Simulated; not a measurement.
Program: an electronic-structure code.

Input file:

```yaml
crystal:
  periodic: [false, false, false]
  atoms:
    - { symbol: Al, position_ang: [-0.024256, -0.463265, -0.138284] }
    - { symbol: F, position_ang: [0.062487, -0.626873, 1.525026] }
    - { symbol: O, position_ang: [1.393502, -0.457427, -1.102371] }
    - { symbol: H, position_ang: [2.246482, -0.561841, -0.645081] }
    - { symbol: O, position_ang: [-1.534811, -0.36656, -0.943162] }
    - { symbol: H, position_ang: [-2.337341, -0.391463, -0.392751] }
    - { symbol: H, position_ang: [0.051657, 2.37656, 0.949223] }
    - { symbol: H, position_ang: [0.07828, 1.775268, 1.4022] }
basis:
  gaussian: { orbitals: "6-31G*" }
hamiltonian:
  xc: pbe
neb:
  order_check: false
  images: 4
  f_tol: 0.05
  max_iterations: 8
  climbing: false
  final_atoms:
    - { symbol: Al, position_ang: [-0.00635186, 0.4230598, -0.10791587] }
    - { symbol: F, position_ang: [0.07242823, 0.10310814, 1.91264874] }
    - { symbol: O, position_ang: [1.49472682, -0.20391979, -0.69168798] }
    - { symbol: H, position_ang: [1.53375567, -1.02460401, -1.20998821] }
    - { symbol: O, position_ang: [-1.58734062, -0.10396063, -0.56672782] }
    - { symbol: H, position_ang: [-1.72986901, -0.95584296, -1.01139538] }
    - { symbol: H, position_ang: [0.0622217, 1.96293103, 0.42183339] }
    - { symbol: H, position_ang: [0.09642907, 1.08362741, 1.90803312] }
  initial_path:
    images:
      - { positions_ang: [[-0.024256, -0.463265, -0.138284], [0.062487, -0.626873, 1.525026], [1.393502, -0.457427, -1.102371], [2.246482, -0.561841, -0.645081], [-1.534811, -0.36656, -0.943162], [-2.337341, -0.391463, -0.392751], [0.051657, 2.37656, 0.949223], [0.07828, 1.775268, 1.4022]] }
      - { positions_ang: [[-0.01494295, -0.2778752, -0.08316989], [0.04056118, -0.37842101, 1.73080531], [1.45079283, -0.27573157, -1.02023762], [2.08079078, -0.7194212, -0.80943729], [-1.53937451, -0.21641549, -0.91947174], [-2.22573696, -0.56948376, -0.5059425], [0.06770993, 2.13043719, 0.8058356], [0.07619969, 1.59131005, 1.45641812]] }
      - { positions_ang: [[-0.00562991, -0.09248541, -0.02805578], [0.01863537, -0.12996902, 1.93658461], [1.50808366, -0.09403614, -0.93810423], [1.91509956, -0.8770014, -0.97379358], [-1.54393801, -0.06627098, -0.89578148], [-2.11413292, -0.74750451, -0.61913399], [0.08376286, 1.88431437, 0.66244821], [0.07411939, 1.40735209, 1.51063625]] }
      - { positions_ang: [[-0.00204908, 0.08477955, -0.02198216], [0.02062362, 0.01602721, 2.01410916], [1.52832863, -0.0433347, -0.85596763], [1.77255429, -0.969554, -1.08677502], [-1.55444394, -0.01375111, -0.82049465], [-1.99263853, -0.86038051, -0.74286287], [0.0858758, 1.80158858, 0.55697028], [0.0777492, 1.26902397, 1.61180287]] }
      - { positions_ang: [[-0.00420047, 0.25391968, -0.06494901], [0.04652592, 0.05956767, 1.96337895], [1.51152772, -0.12362724, -0.7738278], [1.65315498, -0.997079, -1.14838162], [-1.57089228, -0.05885587, -0.69361123], [-1.86125377, -0.90811173, -0.87712912], [0.07404875, 1.8822598, 0.48940184], [0.08708914, 1.17632569, 1.759918]] }
      - { positions_ang: [[-0.00635186, 0.4230598, -0.10791587], [0.07242823, 0.10310814, 1.91264874], [1.49472682, -0.20391979, -0.69168798], [1.53375567, -1.02460401, -1.20998821], [-1.58734062, -0.10396063, -0.56672782], [-1.72986901, -0.95584296, -1.01139538], [0.0622217, 1.96293103, 0.42183339], [0.09642907, 1.08362741, 1.90803312]] }
  n_images: 5
```

Launched with:

```bash
$ dft run input.yaml --threads 1 --pin off --max-ram 2048MiB --backend cpu --events-out ev --progress --plain --runs-dir out
```

What happens when this is run?

The input was rejected before any iteration.

```
Error: YAML parse error: error: line 39 column 3: unknown field `n_images`, expected one of images, spring, climbing, order_check, relax_end_points, f_tol, exx_force_gate, max_iterations, max_displacement, density_extrapolation, optimiser, initial_path, freeze_fraction, magnetization_jump, magnetization_bend, levels_near_fermi, parallel_images, constraints, final_atoms
  --> <input>:39:3
   |
37 |       - { positions_ang: [[-0.00420047, 0.25391968, -0.06494901], […
38 |       - { positions_ang: [[-0.00635186, 0.4230598, -0.10791587], [0…
39 |   n_images: 5
   |   ^ unknown field `n_images`, expected one of images, spring, climbing, order_check, relax_end_points, f_tol, exx_force_gate, max_iterations, max_displacement, density_extrapolation, optimiser, initial_path, freeze_fraction, magnetization_jump, magnetization_bend, levels_near_fermi, parallel_images, constraints, final_atoms
```

The PBE/6-31G* path search behind this (8 atoms in its input) lasted 0.04 s of wall time on one thread of AMD EPYC 7R43 (Zen 3). The host was shared with other jobs. The program was a development build.
